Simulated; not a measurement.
Reactions of C3H10BN (`CBC(C)N`).

Computed with an electronic-structure code on PBE0-D4/def2-TZVP structures; ΔE is electronic, products minus reactants. CCSD(T)/CBS is the MP2 limit (def2-TZVPP, def2-QZVPP) plus CCSD(T) − MP2 in def2-TZVPP, frozen cores. This one scheme is used for every species. Functionals use def2-TZVPP. B3LYP here is the variant with VWN-RPA as its local correlation; programs differ in this. def2 core potentials past Kr. For Sn outer-core shells are correlated without core-valence functions, which leaves a few kJ/mol of doubt a bond. Each species was taken in one conformer, which may not be the lowest.

| reaction | B3LYP-D4 (eV) | B2PLYP (eV) |
| --- | --- | --- |
| `CBC(C)N` + `CNC(C)=O` → dimethylacetamide + `CBCN` | 0.30 | 0.32 |
| `CBC(C)N` + `[SH][SnH]([Cl])[Cl]` → `C[S][SnH]([Cl])[Cl]` + `CBCN` | 0.05 | 0.08 |
| `CBC(C)N` + `O=C(O)O` → `CBOC(=O)O` + `CCN` | -1.26 | -1.29 |
| `CBC(C)N` + CH₃OH → `CBOC` + `CCN` | -1.65 | -1.69 |
| `CBC(C)N` + H₂O → `CC(N)O` + `BC` | 0.45 | 0.42 |
| `CBC(C)N` + H–F → `CBF` + `CCN` | -1.65 | -1.71 |
| `CBC(C)N` + H–F → `CC(N)F` + `BC` | 0.20 | 0.18 |

Task: Give the CCSD(T)/CBS values in the same order. (Best estimate.)

Result: The calculation gave: 0.34, 0.09, -1.23, -1.59, 0.53, -1.54, 0.36 eV.

Largest T1 diagnostic: 0.014, for `CBOC(=O)O`.

Wall-clock times of runs on species here: PBE0-D4/def2-TZVP vibrational analysis (13 runs), 0.8 s to 5.4 min each. They ran on 2 threads of various AMD EPYC and Arm Neoverse processors (where recorded), plus one NVIDIA H100 GPU for 2 of the runs. Some shared hosts and GPUs; development build.
